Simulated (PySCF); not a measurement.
Correlation energy of O⁺ (oxygen, charge +1)

[He] 2s1 2p3 3d1, high-spin 6D determinant (an excited configuration). Calculation: PySCF 2.14, in aug-cc-pVQZ-DK (6s5p4d3f2g, 80 functions); scalar relativity by spin-free X2C-1e. Frozen: 1s2; 5 electrons correlated.

```csv
level,correlation energy (mhartree)
CCSD,-41.61
(T),-0.25
CCSD(T),-41.86
```

Diagnostics: T1 = 0.0027, D1 = 0.0076, largest double amplitude 0.012.

Problem. Is a single reference adequate?

Solution. Yes: T1 lies below 0.03 and no double amplitude reaches 0.07.
